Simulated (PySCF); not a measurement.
C10H7N3. Atoms are numbered in the order given.

```xyz
20

C     -0.4976    -2.7401     0.0000
C      0.8014    -2.2822     0.0000
C      1.0895    -0.8915     0.0000
N      2.3510    -0.4706     0.0000
C      2.5859     0.8483     0.0000
C      1.5958     1.8039     0.0000
C      0.2330     1.4041     0.0000
N     -0.7455     2.2937     0.0000
C     -2.0186     1.8503     0.0000
C     -2.3602     0.5239     0.0000
C     -1.3289    -0.4640     0.0000
C     -1.5684    -1.8369     0.0000
N     -0.0058     0.0058     0.0000
H     -0.6958    -3.8146     0.0000
H      1.6658    -2.9438     0.0000
H      3.6397     1.1498     0.0000
H      1.7972     2.8733     0.0000
H     -2.7961     2.6223     0.0000
H     -3.3976     0.1913     0.0000
H     -2.6038    -2.1755     0.0000
```

The structure is a stationary point at B3LYP-D3(BJ)/def2-SVP.

Method: PySCF with B3LYP/def2-SVP.

ESP charges are fitted to the potential on shells at 1.4 to 2.0 van der Waals radii. Atomic charges (e):

```csv
atom,meta-Löwdin,Löwdin,ESP fit,IAO
C1,-0.05,0.02,0.19,-0.09
C2,-0.16,-0.07,-0.64,-0.20
C3,0.22,___,0.98,0.24
N4,-0.33,-0.15,-0.80,-0.35
C5,0.05,0.05,0.52,0.03
C6,-0.20,___,-0.90,-0.25
C7,0.23,0.08,1.10,0.25
N8,-0.33,___,-0.78,-0.35
C9,0.05,___,0.46,0.03
C10,-0.20,___,-0.78,-0.24
C11,0.13,0.07,0.79,0.14
C12,-0.18,___,-0.63,-0.22
N13,-0.02,0.08,-0.68,-0.05
H14,0.11,0.04,0.12,0.15
H15,0.12,___,0.22,0.16
H16,0.11,___,0.06,0.15
H17,0.12,___,0.26,0.16
H18,0.11,___,0.07,0.15
H19,0.11,0.03,0.23,0.15
H20,0.11,0.03,0.21,0.15
```

### Question
What belongs in the gaps? (The exact figures need the calculation; the answer reports its results.)

### Answer

- C3, Löwdin: 0.08
- C6, Löwdin: -0.11
- N8, Löwdin: -0.15
- C9, Löwdin: 0.05
- C10, Löwdin: -0.10
- C12, Löwdin: -0.10
- H15, Löwdin: 0.04
- H16, Löwdin: 0.03
- H17, Löwdin: 0.04
- H18, Löwdin: 0.03

Computed Mayer and Wiberg (Löwdin basis) orders of the bonds:
```json
[
 {"bond": "C1–C2", "Mayer": "1.44", "Wiberg": "1.54"},
 {"bond": "C2–C3", "Mayer": "1.25", "Wiberg": "1.29"},
 {"bond": "C3–N4", "Mayer": "1.55", "Wiberg": "1.56"},
 {"bond": "N4–C5", "Mayer": "1.43", "Wiberg": "1.52"},
 {"bond": "C5–C6", "Mayer": "1.44", "Wiberg": "1.55"},
 {"bond": "C6–C7", "Mayer": "1.24", "Wiberg": "1.28"},
 {"bond": "C7–N8", "Mayer": "1.59", "Wiberg": "1.60"},
 {"bond": "N8–C9", "Mayer": "1.39", "Wiberg": "1.47"},
 {"bond": "C9–C10", "Mayer": "1.50", "Wiberg": "1.59"},
 {"bond": "C10–C11", "Mayer": "1.20", "Wiberg": "1.24"},
 {"bond": "C1–C12", "Mayer": "1.29", "Wiberg": "1.39"},
 {"bond": "C11–C12", "Mayer": "1.40", "Wiberg": "1.42"},
 {"bond": "C3–N13", "Mayer": "1.08", "Wiberg": "1.18"},
 {"bond": "C7–N13", "Mayer": "1.07", "Wiberg": "1.17"},
 {"bond": "C11–N13", "Mayer": "1.11", "Wiberg": "1.20"},
 {"bond": "C1–H14", "Mayer": "0.97", "Wiberg": "0.93"},
 {"bond": "C2–H15", "Mayer": "0.97", "Wiberg": "0.93"},
 {"bond": "C5–H16", "Mayer": "0.97", "Wiberg": "0.93"},
 {"bond": "C6–H17", "Mayer": "0.96", "Wiberg": "0.93"},
 {"bond": "C9–H18", "Mayer": "0.97", "Wiberg": "0.93"},
 {"bond": "C10–H19", "Mayer": "0.97", "Wiberg": "0.93"},
 {"bond": "C12–H20", "Mayer": "0.97", "Wiberg": "0.93"}
]
```
